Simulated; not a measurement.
Values are calculated unless marked as measured or tabulated.
Te47+, 5 electrons, occupied as [He] 2s1.5 2p1 3p0.5 (fractional occupations, a model configuration).

Level of theory: Dirac Kohn-Sham, BLYP, spin-unpolarised, spherical densities, finite nucleus; open shells are shared between the two j in proportion to 2j + 1; Fermi nuclear charge, rms radius 4.7423 fm (a radial shooting solver on a logarithmic mesh with Libxc functionals).

Energy parts (eV):
part                       energy
total                  -99183.506
kinetic                106985.317
electron-nucleus      -209326.041
Hartree                  4502.851
exchange-correlation    -1345.633

Orbitals (lengths in bohr, moments of r in powers of bohr):
| orbital | occ. | eigenvalue (eV) | <1/r> |
|---|---|---|---|
| 1s1/2 | 2 | -36088.06 | 55.74 |
| 2s1/2 | 1.5 | -8579.572 | 13.75 |
| 2p1/2 | 0.333333 | -8433.758 | 13.68 |
| 2p3/2 | 0.666667 | -8115.689 | 12.67 |
| 3p1/2 | 0.166667 | -3622.762 | 5.837 |
| 3p3/2 | 0.333333 | -3531.822 | 5.548 |

The highest occupied level is 3p3/2 at -3531.8 eV. The density falls to 0.001 e/bohr^3 at r = 0.64 bohr. Summed over all electrons, <r^2> = 0.07234 bohr^2, which gives a Langevin (diamagnetic) susceptibility term of -0.0573 x 10^-6 cm^3/mol.

The run behind this took 0.04 s of wall time on one thread of Arm Neoverse V2. The host was shared with other jobs, which can slow a run.
